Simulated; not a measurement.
A set of 12 reactions (ligand exchange), with CCSD(T)/CBS values in kJ/mol:

| reaction | ΔE |
| --- | --- |
| `B[O][AlH][OH]` + NH₃ → `[NH2][AlH][OH]` + `BO` | 46.6 |
| `C=C[CH2][GaH2]` + `N=CO` → `O/C=[N]/[GaH2]` + `C=CC` | -37.5 |
| `C=[CH][Al]([F])[F]` + `N=C=O` → `O=C=[N][Al]([F])[F]` + `C=C` | -123.0 |
| `FBO[SiH3]` + CH₃OH → `COBF` + `O[SiH3]` | -2.7 |
| `C=C([SiH3])BN` + HBr → `NBBr` + `C=C[SiH3]` | -64.9 |
| `CB[SiH2]Cl` + `C[SiH2]O` → `C[SiH2]O[SiH2]Cl` + `BC` | -142.6 |
| `C[O][SnH2][S]C` + H₂S → `C[O][SnH2][SH]` + CH₃SH | 0.2 |
| `CO[SiH2][AlH2]` + `C1N[SiH2]1` → `[AlH2][N]1C[SiH2]1` + `CO[SiH3]` | -125.0 |
| `NB(F)F` + `CC(=O)O` → `CC(=O)OB(F)F` + NH₃ | 24.1 |
| `CCBB[SiH3]` + `[OH][Ge][Cl]` → `[SiH3][O][Ge][Cl]` + `BBCC` | -100.9 |
| `O=C([SiH3])[SeH]` + `NC=O` → `O=CN[SiH3]` + `O=C[SeH]` | -58.8 |
| `C=C([SiH3])BN` + HCl → `NBCl` + `C=C[SiH3]` | -70.0 |

Gas-phase electronic energies from the program, PBE0-D4/def2-TZVP geometries. CBS: MP2 limit from def2 TZ/QZ plus the TZ coupled-cluster correction, frozen cores. This one scheme is used for every species. DFT in def2-TZVPP. B3LYP here is the variant with VWN-RPA as its local correlation; programs differ in this. def2 core potentials past Kr. For Br, Ga, Ge, Se, Sn outer-core shells are correlated without core-valence functions, which leaves a few kJ/mol of doubt a bond. Scalar relativity is left out up to krypton. Each species was taken in one conformer, which may not be the lowest.

Give the mean, mean absolute and largest difference (level minus CCSD(T)/CBS, kJ/mol) for: PBE-D4, r2SCAN-D4, PBE0-D4, B3LYP-D4, ωB97M-V, PBE, r2SCAN, PBE0, HF/def2-TZVPP, MP2/def2-TZVPP, MP2/def2-QZVPP, SCS-MP2/def2-QZVPP, HF/CBS(def2), MP2/CBS(def2). (An estimate is asked.)

Computed: 
```tsv
level	mean	mean absolute	largest
PBE-D4	8.9	10.4	27.0
r2SCAN-D4	1.9	3.2	10.3
PBE0-D4	5.5	6.6	17.4
B3LYP-D4	-0.3	2.6	-12.6
ωB97M-V	-0.6	1.9	3.8
PBE	8.1	11.3	29.4
r2SCAN	1.7	3.7	10.6
PBE0	4.8	7.9	19.4
HF/def2-TZVPP	-12.5	14.9	-35.3
MP2/def2-TZVPP	-3.1	3.5	-13.6
MP2/def2-QZVPP	-3.0	3.7	-13.5
SCS-MP2/def2-QZVPP	-5.0	5.3	-12.9
HF/CBS(def2)	-13.3	15.9	-36.9
MP2/CBS(def2)	-2.5	3.8	-12.4
```

The largest T1 diagnostic in the set is 0.018, for `N=C=O` (customary mark 0.02).

CCSD(T)/CBS is a level of theory with its own doubt, and the functionals carry their triple-zeta basis error, so these figures describe this set and don't rank the functionals.

Wall times of runs on species here (2 to 15 atoms): PBE-D4/def2-TZVPP single point (45 runs), 0.2 to 5.5 s each on 2 to 4 threads, plus one NVIDIA H100 GPU for one of the runs; r2SCAN-D4/def2-TZVPP single point (45 runs), 0.45 to 11 s each on 2 to 4 threads, plus one NVIDIA H100 GPU for one of the runs; MP2/def2-QZVPP single point (29 runs), 4.1 to 46 s each on 2 to 4 threads, plus one NVIDIA H100 GPU for 2 of the runs; PBE0-D4/def2-TZVP vibrational analysis (41 runs), 1.5 s to 5.6 min each on 2 to 4 threads. They ran on various AMD EPYC, Arm Neoverse and Intel Xeon processors (where recorded). Some hosts and some GPUs were shared, so the times are rough. The program was a development build.
